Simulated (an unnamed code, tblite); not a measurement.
Cost and result up the ladder for [OsCp(C5H4Cl)]+ (C10H9ClOs⁺) (21 atoms). Charge 1, multiplicity 2. Geometry: PBE-D4/def2-SVP.

Cartesian coordinates in Å:
```
Os 0.182 -0.028 -0.029
C -0.544 1.283 -1.685
C -1.484 0.207 -1.462
C -0.827 -1.049 -1.745
C 0.527 -0.752 -2.105
C 0.703 0.692 -2.067
H -0.748 2.356 -1.578
H -2.529 0.325 -1.148
H -1.280 -2.047 -1.691
H 1.295 -1.492 -2.365
H 1.626 1.240 -2.299
C 1.438 -0.244 1.814
Cl 3.122 -0.497 1.668
C 0.443 -1.293 1.781
C -0.836 -0.633 1.829
C -0.620 0.799 1.849
C 0.798 1.052 1.814
H 0.639 -2.371 1.795
H -1.810 -1.138 1.864
H -1.400 1.569 1.901
H 1.304 2.023 1.857
```

The unnamed code on 2 threads of AMD EPYC 7R13 on a shared host and a share (18 GiB) of an NVIDIA H100 80GB HBM3; xTB runs through tblite. Times are rough, summed over both states, and most runs start from the orbitals of an earlier one. r2SCAN0-D4/def2-TZVP serves as the yardstick here, not as an exact answer. The other state is a singlet, and no other spin of it was run.

In the def2 sets Os takes a core potential; there is no spin–orbit coupling. The xTB rows come from tblite. LC-ωPBE has ω = 0.4 bohr⁻¹. Single mean-field runs in def2-TZVP are fitted with def2-universal-jkfit.

Raw xTB energies of ions are shifted by several eV, and xTB has no spin-polarisation term.

```csv
level,functions,wall time,vertical IE (eV),difference from r2SCAN0-D4/def2-TZVP (eV),remarks
GFN1-xTB,76,–,17.52,4.75,–
GFN2-xTB,67,–,16.68,3.91,–
PBE0-D4/def2-TZVP,441,13 s,12.64,-0.13,–
PBE-D4/def2-TZVP,441,13 s,12.31,-0.46,"restricted, untested (+2 singlet)"
LDA (SPW92)/def2-TZVP,441,15 s,12.43,-0.34,"restricted, untested (+2 singlet)"
r2SCAN-D4/def2-TZVP (with forces),441,18 s,12.48,-0.29,"restricted, untested (+2 singlet)"
r2SCAN0-D4/def2-TZVP (with forces),441,22 s,12.77,0.00,–
LC-ωPBE/def2-TZVP,441,25 s,13.06,0.29,–
```
